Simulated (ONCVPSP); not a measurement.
## Pseudopotentials across the periodic table

Generated with ld1.x 7.5 (TM, RRKJ, ultrasoft, PAW), atompaw 4.2 or ONCVPSP 4.0.1. The cutoff is in Ry: for ld1.x and atompaw files where the sum of valence levels is converged to 10 mRy in a Bessel basis, for ONCV files where the hardest occupied wave has 1 mHa per electron of residual kinetic energy. The error is the largest all-electron minus pseudo excitation energy over each file’s own test configurations (ionisations up to +4, promotions, holes and added fractions of an electron), all of which were solved. The labels leave out finer settings (local radius, basis sizes, second energies), which also bear on the numbers. Spin-polarised tests are not counted. The rows are a selection from randomly drawn settings: files with unsolved tests, undetermined cutoffs or missed reference levels are left out.

A true bound ghost makes a file unfit for plane-wave use even where its test errors are small: the radial tests pick states by their node count and pass the ghost by.

| element | potential | cutoff (Ry) | largest error (meV) | bound ghosts |
| --- | --- | --- | --- | --- |
| Li | ONCV, LDA (Perdew-Zunger), scalar-relativistic, rc 1.35/1.15/1.10 (spd), local smoothed, core correction no, reference 1s2 2s1, qcut 9.1/7.8/8.4, projectors 2/2/2 | 66 | +1091 | none |
| S | ONCV, LDA (Perdew-Wang 92), scalar-relativistic, rc 1.20/1.50 (sp), local smoothed, core correction yes, reference 3s1 3p5, qcut 5.3/4.6, projectors 2/2 | 26 | +203 | none |
| Ar | ONCV, PBE, fully relativistic, rc 1.05/1.45/1.60 (spd), local smoothed, core correction no, reference 3s2 3p6, qcut 3.6/4.6/4, projectors 2/3/1 | 147 | +45 | none |
| Fe | ONCV, PBE, scalar-relativistic, rc 0.90/1.30/1.65/1.50 (spdf), local smoothed, core correction yes, reference 3s2 3p6 3d5, qcut 8/8.9/9.7/7.9, projectors 2/2/2/2 | 271 | +95 | none |
| Sr | ONCV, PBE, scalar-relativistic, rc 2.15/1.95/1.80 (spd), local smoothed, core correction yes, reference 4s2 4p6 5s2, qcut 5.2/6.7/5.2, projectors 2/1/1 | 25 | -20 | none |
| Pt | ONCV, PBE, scalar-relativistic, rc 1.40/1.65/2.05 (spd), local smoothed, core correction yes, reference 5s2 5p6 5d8 6s2, qcut 9.4/8.1/8, projectors 3/2/1 | 64 | -229 | none |
| Pu | ONCV, LDA (Perdew-Wang 92), scalar-relativistic, rc 2.15/1.85/2.70/1.85 (spdf), local smoothed, core correction yes, reference 5f5 6s2 6p6 6d1 7s2, qcut 4.9/3.7/3.6/9.9, projectors 2/3/2/2 | 129 | -50 | s |

Question: Fill in the row for S: ONCV, PBE, scalar-relativistic, rc 1.35/1.70/1.65 (spd), local smoothed, core correction no, reference 3s1.75 3p4.25, qcut 5.4/4.5/6.8, projectors 2/2/1.

Answer: cutoff 26 Ry, largest error +3.5 meV, bound ghosts: none.

Question: Fill in the row for Cr: ONCV, LDA (Perdew-Wang 92), scalar-relativistic, rc 1.45/1.05/1.35 (spd), local smoothed, core correction yes, reference 3s2 3p6 3d3, qcut 8.6/16.4/10.2, projectors 2/2/2.

Answer: cutoff 134 Ry, largest error +65 meV, bound ghosts: none.

Timing: 9 timed runs behind this took 3.4 to 11 s of wall time each (median 6 s), on one thread (processor not recorded).
